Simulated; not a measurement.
A set of 12 reactions (ligand exchange), with CCSD(T)/CBS values in kJ/mol:

```tsv
reaction	ΔE
`[SiH3]NCS` + `O[SiH2]S` → `[SiH3]O[SiH2]S` + `NCS`	-53.8
`[CH3][Al]([SH])[Cl]` + CH₃SH → `C[S][Al]([CH3])[Cl]` + H₂S	4.6
`CC[SiH2]N` + H₂Te → `N[SiH2][TeH]` + `CC`	-76.0
`[CH3][Zn][TeH]` + `S[Si](Cl)(Cl)Cl` → `[CH3][Zn][S][Si](Cl)(Cl)Cl` + H₂Te	-2.4
`F[SiH](F)S` + `O[SiH2]F` → `F[SiH2]O[SiH](F)F` + H₂S	-77.4
`[SiH3][NH][SnH2][SiH3]` + `[OH][Mg][SH]` → `[SiH3][O][Mg][SH]` + `[SiH3][NH][SnH3]`	-90.2
`NBO[SiH2]F` + `[OH][GeH3]` → `F[SiH2][O][GeH3]` + `NBO`	-16.4
`PO[AsH2]` + `PBS` → `PBSP` + `O[AsH2]`	-18.8
`C[Si](O)(S)BF` + `C[SeH]` → `C[Se]BF` + `C[SiH](O)S`	-111.3
`[CH3][SnH]([SiH3])[Cl]` + `[SH][GeH3]` → `[SiH3][S][GeH3]` + `[CH3][SnH2][Cl]`	-31.1
`ClC[SiH2][GeH3]` + `[NH2][AlH2]` → `[AlH2][NH][SiH2][GeH3]` + `CCl`	-58.1
`[NH2][AlH][CH2][GeH3]` + `BS` → `B[S][AlH][NH2]` + `[CH3][GeH3]`	-92.0
```

Isolated molecules relaxed with PBE0-D4/def2-TZVP; ΔE leaves out vibrations. CCSD(T)/CBS adds triple-zeta CCSD(T) − MP2 to the extrapolated MP2 energy (def2 sets, frozen cores). This one scheme is used for every species. DFT in def2-TZVPP. Elements past krypton have def2 core potentials. For As, Ge, Mg, Se, Sn, Te outer-core shells are correlated without core-valence functions, which leaves a few kJ/mol of doubt a bond. Scalar relativity is left out up to krypton. Each species was taken in one conformer, which may not be the lowest. Close contacts that the SMILES don't draw, and that count in the energies: Cl···Zn 2.90 Å in `[CH3][Zn][S][Si](Cl)(Cl)Cl`.

Problem. Give the mean, mean absolute and largest difference (level minus CCSD(T)/CBS, kJ/mol) for: PBE0-D4, ωB97X-V, ωB97M-V, r2SCAN, PBE0, HF/def2-TZVPP, MP2/def2-TZVPP, SCS-MP2/def2-TZVPP, CCSD/def2-TZVPP, CCSD(T)/def2-TZVPP, HF/def2-QZVPP, MP2/def2-QZVPP, SCS-MP2/def2-QZVPP, HF/CBS(def2). (Best estimate.)

Solution. Computed: 
| level | mean | mean absolute | largest |
| --- | --- | --- | --- |
| PBE0-D4 | 2.8 | 4.5 | 13.6 |
| ωB97X-V | 1.7 | 2.5 | 6.3 |
| ωB97M-V | 1.4 | 2.4 | 6.3 |
| r2SCAN | 0.3 | 2.1 | 7.1 |
| PBE0 | 3.1 | 4.8 | 13.5 |
| HF/def2-TZVPP | -4.3 | 11.3 | -32.6 |
| MP2/def2-TZVPP | -1.8 | 2.4 | -7.7 |
| SCS-MP2/def2-TZVPP | -1.8 | 3.4 | -12.9 |
| CCSD/def2-TZVPP | -0.1 | 3.2 | -8.6 |
| CCSD(T)/def2-TZVPP | 0.0 | 2.2 | 6.9 |
| HF/def2-QZVPP | -4.9 | 12.1 | -35.2 |
| MP2/def2-QZVPP | -2.1 | 2.5 | -8.2 |
| SCS-MP2/def2-QZVPP | -2.1 | 3.2 | -10.9 |
| HF/CBS(def2) | -5.0 | 12.2 | -35.5 |

The largest T1 diagnostic in the set is 0.016, for `PBSP` (customary mark 0.02).

CCSD(T)/CBS is a level of theory with its own doubt, and the functionals carry their triple-zeta basis error, so these figures describe this set and don't rank the functionals.

Wall times of runs on species here (3 to 13 atoms): PBE0-D4/def2-TZVPP single point (46 runs), 0.25 to 4.9 s each on 2 to 4 threads, plus one NVIDIA H100 GPU for 2 of the runs; wB97M-V/def2-TZVPP single point (46 runs), 0.7 to 20 s each on 2 to 4 threads, plus one NVIDIA H100 GPU for 2 of the runs; MP2/def2-QZVPP single point (35 runs), 3.4 to 30 s each on 2 to 4 threads, plus one NVIDIA H100 GPU for one of the runs; PBE0-D4/def2-TZVP vibrational analysis (40 runs), 1.5 s to 3.3 min each on 2 to 4 threads, plus one NVIDIA H100 GPU for one of the runs. They ran on various AMD EPYC, Arm Neoverse and Intel Xeon processors (where recorded). Some hosts and some GPUs were shared, so the times are rough. The program was a development build.
